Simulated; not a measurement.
Cost and result up the ladder for Al(CNMe)Et3 (C₈H₁₈AlN) (28 atoms). Charge 0, multiplicity 1. Geometry: PBE0-D4/def2-SVP.

```xyz
28

Al    0.469    0.506    0.528
C    -0.680   -0.737   -0.765
N    -1.307   -1.412   -1.471
C    -2.068   -2.230   -2.328
H    -2.472   -3.082   -1.764
H    -1.432   -2.603   -3.143
H    -2.898   -1.649   -2.753
C     1.544    1.492   -0.833
C     0.748    2.317   -1.844
H     2.209    0.784   -1.361
H     2.232    2.157   -0.276
H     1.387    2.872   -2.555
H     0.076    1.686   -2.453
H     0.105    3.063   -1.346
C     1.406   -0.897    1.593
C     2.297   -1.854    0.803
H     0.665   -1.468    2.183
H     2.016   -0.369    2.352
H     2.819   -2.591    1.438
H     1.720   -2.435    0.060
H     3.075   -1.314    0.237
C    -1.007    1.503    1.426
C    -2.005    0.655    2.212
H    -1.541    2.123    0.681
H    -0.531    2.237    2.105
H    -2.785    1.253    2.718
H    -2.535   -0.065    1.564
H    -1.506    0.058    2.994
```

The program on 6 threads of Arm Neoverse V2 on a shared host. Times are rough, and most runs start from the orbitals of an earlier one. PBE0-D4/def2-TZVP serves as the yardstick here, not as an exact answer. Differences are given only for rows in sets of like size (and for xTB, whose basis is part of the method), since another set adds its own error. Binding counts from free atoms at the same level (Al doublet, C triplet, N quartet, H doublet; other spins of the atoms weren't run), without zero-point energy or a counterpoise term.

B3LYP takes the VWN-RPA correlation. Correlated methods freeze 14 core orbitals. The rows differ in basis, and correlated rows in double-zeta sets carry the largest basis error.

Correlated methods converge slowly with the basis, most of all in double-zeta sets.

```
                            level  functions  wall time
                         HF/6-31G        130     0.95 s
                   B3LYP-D4/6-31G        130        2 s
                  PBE-D4/def2-SVP        234      2.5 s
                     MP2/def2-SVP        234      3.6 s
                 PBE0-D4/def2-SVP        234      4.2 s
                 PBE-D4/def2-TZVP        424      4.9 s
                     HF/def2-TZVP        424      7.5 s
               B3LYP-D4/def2-TZVP        424        9 s
                PBE0-D4/def2-TZVP        424      9.5 s
r2SCAN-D4/def2-TZVP (with forces)        424       11 s
```

Q: Estimate what each level gives for the binding energy per atom (eV).

A: 
```tsv
level	binding energy per atom (eV)	difference from PBE0-D4/def2-TZVP (eV)
HF/6-31G	2.87	–
B3LYP-D4/6-31G	3.97	–
PBE-D4/def2-SVP	4.15	–
MP2/def2-SVP	3.91	–
PBE0-D4/def2-SVP	4.10	–
PBE-D4/def2-TZVP	4.11	0.06
HF/def2-TZVP	3.01	-1.05
B3LYP-D4/def2-TZVP	4.04	-0.02
PBE0-D4/def2-TZVP	4.06	0.00
r2SCAN-D4/def2-TZVP (with forces)	4.04	-0.02
```
